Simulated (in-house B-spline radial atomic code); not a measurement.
**Ionising neutral radon with different functionals**

Computed with a B-spline radial code for spherical atoms: four-component Dirac-Coulomb Hamiltonian, Fermi nucleus of rms radius 5.6915 fm, spin-restricted, spherical fractional occupations for the functionals, and exact exchange of hybrids averaged over the configuration. The ionisation energy is the difference of two self-consistent energies, [Xe] 4f14 5d10 6s2 6p6 → [Xe] 4f14 5d10 6s2 6p5, without Breit or QED terms; ε is the level of the shell that loses the electron (mean over j). The electron is taken from both j subshells in proportion to 2j + 1, so the result is a j average, not the step between ground levels.

```
   method                    rung  ΔSCF (eV)  -ε(6p) (eV)
     PBE0           global hybrid      12.04         9.18
    B97-1           global hybrid      11.94         8.90
    B3LYP           global hybrid      12.03         8.93
CAM-B3LYP  range-separated hybrid      12.00        10.47
```

Task: Among the functionals, which spreads more, the ΔSCF values or the orbital energies?

Result: The orbital energies: ΔSCF values span about 0.09 eV and the orbital energies 1.57 eV; here energy differences depend much less on the functional than eigenvalues do.

Task: How do they compare with the NIST value?

Result: NIST lists 10.748 eV (measured, ground level to ground level). Errors run from +1.19 to +1.29 eV. The correlated functionals all miss on the same side by more than they spread, so the cause is common to them (Breit-QED terms, spin polarisation, the choice among j levels, multiplet and fine-structure energies, or a listed next ion that isn't the cheapest removal here) and closeness doesn't rank the functionals.

Cost: 4 timed runs behind this needed 5.5 to 26 s of wall time each, on one thread (processor not recorded).
